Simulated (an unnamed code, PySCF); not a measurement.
This unnamed-code input computes a BLYP/def2-TZVPD energy:

Unnamed-code input:
```yaml
crystal:
  periodic: [false, false, false]
  atoms:
    - {symbol: S, position_ang: [-0.00000000, -0.00000000, -1.55270754]}
    - {symbol: C, position_ang: [0.00000000, 0.00000000, 0.00000000]}
    - {symbol: S, position_ang: [0.00000000, 0.00000000, 1.55270754]}
basis:
  gaussian:
    orbitals: def2-TZVPD
hamiltonian:
  xc: {name: BLYP}
output: {forces: true}
```

Task: Write the same calculation for PySCF and say what it gives.

Result: 
```python
from pyscf import gto, scf, dft

mol = gto.M(
    atom='''
    S    -0.00000000   -0.00000000   -1.55270754
    C     0.00000000    0.00000000    0.00000000
    S     0.00000000    0.00000000    1.55270754
    ''',
    basis='def2-tzvpd',
    charge=0,
    spin=0,
    verbose=4,
)

mf = dft.RKS(mol, xc='blyp').density_fit(auxbasis='def2-universal-jkfit')
mf.grids.level = 3
mf.conv_tol = 1e-9
mf.max_cycle = 100
mf.max_memory = 1500
mf.kernel()
if not mf.converged:
    mf = mf.newton()
    mf.kernel(mf.make_rdm1())
mf.analyze()
```
It gives -834.53511 Eh, and the unnamed code -834.53509 Eh, a difference of 0.02 mEh, from the treatment of integrals and grids.
